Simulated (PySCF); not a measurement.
Molecule: SMILES CCCC[N+](=O)[O-], C$_{4}$H$_{9}$NO$_{2}$.

Molfile (atoms numbered from 1):
```
C4H9NO2
     RDKit          3D

 16 15  0  0  0  0  0  0  0  0999 V2000
   -1.6932    0.5092    0.6492 C   0  0  0  0  0  0  0  0  0  0  0  0
   -0.8956   -0.7677    0.4308 C   0  0  0  0  0  0  0  0  0  0  0  0
    0.0451   -0.7343   -0.7705 C   0  0  0  0  0  0  0  0  0  0  0  0
    1.0568    0.3980   -0.7474 C   0  0  0  0  0  0  0  0  0  0  0  0
    1.8774    0.3353    0.5016 N   0  0  0  0  0  0  0  0  0  0  0  0
    1.8209    1.2768    1.2584 O   0  0  0  0  0  0  0  0  0  0  0  0
    2.5294   -0.6685    0.6724 O   0  0  0  0  0  0  0  0  0  0  0  0
   -2.2550    0.7944   -0.2555 H   0  0  0  0  0  0  0  0  0  0  0  0
   -1.0422    1.3528    0.9263 H   0  0  0  0  0  0  0  0  0  0  0  0
   -2.4205    0.3837    1.4650 H   0  0  0  0  0  0  0  0  0  0  0  0
   -0.3109   -0.9993    1.3384 H   0  0  0  0  0  0  0  0  0  0  0  0
   -1.5810   -1.6209    0.2993 H   0  0  0  0  0  0  0  0  0  0  0  0
    0.5930   -1.6864   -0.8428 H   0  0  0  0  0  0  0  0  0  0  0  0
   -0.5329   -0.6265   -1.7042 H   0  0  0  0  0  0  0  0  0  0  0  0
    0.5962    1.3921   -0.7575 H   0  0  0  0  0  0  0  0  0  0  0  0
    1.7703    0.3105   -1.5787 H   0  0  0  0  0  0  0  0  0  0  0  0
  1  2  1  0
  2  3  1  0
  3  4  1  0
  4  5  1  0
  5  6  2  0
  5  7  1  0
  1  8  1  0
  1  9  1  0
  1 10  1  0
  2 11  1  0
  2 12  1  0
  3 13  1  0
  3 14  1  0
  4 15  1  0
  4 16  1  0
M  CHG  2   5   1   7  -1
M  END
```

Geometry PBE0-D3(BJ)/def2-SVP throughout; GIAO in PySCF 2.14.0 with density-fitted response routines, gas phase, one conformer, non-relativistic; equivalent atoms averaged; basis pcSseg-1.

For orientation, OPBE gives these shifts δ (against TMS, H2O at the same level): C4 71.1, C3 31.3, C2 20.9, C1 12.5, O6/O7 634.9, H15/H16 4.17, H13/H14 1.91, H11/H12 1.42, H8/H9/H10 1.01 ppm.

A run gave: C4 73.4, C3 31.0, C2 20.3, C1 12.8, O6/O7 662.8, H15/H16 4.15, H13/H14 1.87, H11/H12 1.35, H8/H9/H10 1.04 ppm (shifts δ (against TMS, H2O at the same level)).

Q: Which functional was used in that run?
A. HF
B. B97-2
C. B97-D
D. wB97X-D

A: B. O6/O7 tells them apart best: B97-2 gives 662.8, HF gives 694.4, wB97X-D gives 676.1, B97-D gives 646.4 ppm.

Wall times with 16 atoms in the input: HF/pcSseg-1 NMR shielding, 18 s; B97-2/pcSseg-1 NMR shielding, 29 s; wB97X-D/pcSseg-1 NMR shielding, 35 s; B97-D/pcSseg-1 NMR shielding, 47 s; OPBE/pcSseg-1 NMR shielding, 49 s. They ran on one thread (processor not recorded). Each time covers all that its run computed.
